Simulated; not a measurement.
Values are calculated unless marked as measured or tabulated.
Cu4+, 25 electrons, occupied as [Ne] 3s2 3p5.75 3d7 4f0.25 (fractional occupations, a model configuration). Code: a radial shooting solver on a logarithmic mesh with Libxc functionals. Model: non-relativistic Kohn-Sham, LDA (Slater exchange, Perdew-Zunger correlation), spin-polarised, spherical densities, point nucleus; open shells are filled with parallel spins first.

Unscreened Slater integrals over Kohn-Sham orbitals (eV). They are taken over the spin-up orbitals. Empty in this configuration: 4s.

integral,value
"F0(4f,4f)",6.5580
"F2(4f,4f)",3.5765
"F4(4f,4f)",2.3656
"F6(4f,4f)",1.7423
"F0(4f,3d)",8.2909
"F2(4f,3d)",0.88470
"F4(4f,3d)",0.27838
"G1(4f,3d)",0.31614
"G3(4f,3d)",0.17992
"G5(4f,3d)",0.12291
"F0(4f,3p)",8.3003
"F2(4f,3p)",0.75473
"G2(4f,3p)",0.12967
"G4(4f,3p)",0.083432
"F0(4f,3s)",8.3022
"G3(4f,3s)",0.083101
"F0(4f,4s)",8.0006
"G3(4f,4s)",1.6811
"F0(3d,3d)",31.818
"F2(3d,3d)",15.100
"F4(3d,3d)",9.4699
"F0(3d,3p)",32.678
"F2(3d,3p)",15.670
"G1(3d,3p)",19.162
"G3(3d,3p)",11.786
"F0(3d,3s)",33.055
"G2(3d,3s)",14.572
"F0(3d,4s)",16.260
"G2(3d,4s)",1.7351
"F0(3p,3p)",33.861
"F2(3p,3p)",16.977
"F0(3p,3s)",34.240
"G1(3p,3s)",22.666
"F0(3p,4s)",16.421
"G1(3p,4s)",1.3003
"F0(3s,3s)",34.664
"F0(3s,4s)",16.467
"G0(3s,4s)",0.95723
"F0(4s,4s)",12.955

Derived for the open shells (J is the average intra-shell exchange parameter used in DFT+U). 3p: J = F2/5 = 3.395 eV. 3d: Racah B = F2/49 - 5 F4/441 = 0.2008 eV, C = 35 F4/441 = 0.7516 eV, C/B = 3.74, F4/F2 = 0.627, J = (F2 + F4)/14 = 1.755 eV. 4f: F4/F2 = 0.661, F6/F2 = 0.487, J = (286 F2 + 195 F4 + 250 F6)/6435 = 0.2983 eV.

The calculation behind this took 0.2 s (wall time) on one thread (processor not recorded).
